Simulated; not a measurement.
`BC[SiH2]BO` + `BCO` → `BCC(B)O` + `OB[SiH3]`  (formal exchange of groups at a C–Si bond)

Computed with an electronic-structure code on PBE0-D4/def2-TZVP structures; ΔE is electronic, products minus reactants. CCSD(T)/CBS is the MP2 limit (def2-TZVPP, def2-QZVPP) plus CCSD(T) − MP2 in def2-TZVPP, frozen cores. DFT in def2-TZVPP. B3LYP here is the variant with VWN-RPA as its local correlation; programs differ in this. Each species was taken in one conformer, which may not be the lowest. Close contacts that the SMILES don't draw, and that count in the energies: O···B 1.68 Å in `BCO`.

`BC[SiH2]BO`:

```xyz
13

B    -1.876   -0.851    0.660
C    -0.532   -0.395    1.223
Si    0.396   -0.630   -0.436
B     1.436    1.019   -0.988
O     1.248    2.151   -0.277
H    -2.631   -0.060    0.169
H    -2.159   -2.016    0.625
H    -0.042   -1.051    1.943
H    -0.430    0.656    1.495
H     1.251   -1.847   -0.374
H    -0.610   -0.903   -1.516
H     2.195    1.022   -1.924
H     1.754    2.903   -0.599
```

`BCO`:

Z-matrix (Å, degrees):
```
B
O 1 1.676
C 1 1.551 2 55.2
H 1 1.199 2 109.7 3 -111.5
H 1 1.194 2 109.5 3 113.5
H 2 0.963 1 108.4 3 101.3
H 3 1.085 1 122.4 2 96.4
H 3 1.086 1 122.7 2 -100.9
```

`BCC(B)O`:

Z-matrix (Å, degrees):
```
C
C 1 1.555
B 1 1.551 2 116.5
H 1 1.108 2 109.9 3 116.6
H 1 1.097 2 112.3 3 -128.0
O 2 1.412 1 111.5 3 -50.4
B 2 1.549 1 100.5 3 -170.2
H 2 1.100 1 107.4 3 71.4
H 3 1.201 1 122.6 2 9.8
H 3 1.196 1 119.6 2 -171.4
H 6 0.962 2 108.1 1 60.0
H 7 1.197 2 119.0 1 -75.6
H 7 1.195 2 120.2 1 97.7
```

`OB[SiH3]`:

```xyz
8

O    -1.100   -1.367    0.533
B    -0.544   -0.545   -0.384
Si    0.788    0.859    0.215
H    -1.719   -2.000    0.159
H    -0.853   -0.665   -1.543
H     0.299    2.213   -0.176
H     2.088    0.648   -0.487
H     1.041    0.857    1.682
```

```tsv
level	ΔE (kJ/mol)	difference from CCSD(T)/CBS
PBE-D4	69.9	13.9
r2SCAN-D4	65.5	9.5
PBE0-D4	63.2	7.2
B3LYP-D4	51.2	-4.8
ωB97X-V	52.9	-3.1
ωB97M-V	60.3	4.3
B2PLYP	54.1	-1.9
PBE0	62.7	6.7
B3LYP	50.3	-5.7
MP2/def2-TZVPP	63.6	7.6
CCSD/def2-TZVPP	50.1	-5.9
CCSD(T)/def2-TZVPP	56.9	0.9
HF/def2-QZVPP	14.6	-41.4
SCS-MP2/def2-QZVPP	53.8	-2.2
MP2/CBS(def2)	62.8	6.8
CCSD/CBS(def2)	49.2	-6.8
CCSD(T)/CBS	56.0	0
```

Largest T1 diagnostic among the species: 0.014.

From PBE to PBE0 (25 % exact exchange), in def2-TZVPP and without D4, ΔE moves by −6.7 kJ/mol. In def2-TZVPP, CCSD(T) changes the Hartree–Fock value by +41.9 kJ/mol (the triples alone add +6.8 kJ/mol) and MP2 changes it by +48.6 kJ/mol.

CCSD(T)/CBS has its own doubt, a few kJ/mol and more with outer-core shells, so smaller differences from it don't rank the levels.

Wall times of runs on species here (8 to 13 atoms): PBE-D4/def2-TZVPP single point (4 runs), 1.5 to 2.7 s each; B3LYP-D4/def2-TZVPP single point (4 runs), 2.2 to 5 s each; wB97X-V/def2-TZVPP single point (4 runs), 4.8 to 8.5 s each; wB97M-V/def2-TZVPP single point (4 runs), 6.5 to 12 s each; PBE0-D4/def2-TZVP relaxation (4 runs), 16 to 81 s each; CCSD(T)/def2-TZVPP single point (4 runs), 20 s to 3.1 min each. They ran on 2 to 4 threads of Arm Neoverse V1 or Arm Neoverse V2. The hosts were shared with other jobs. The program was a development build.
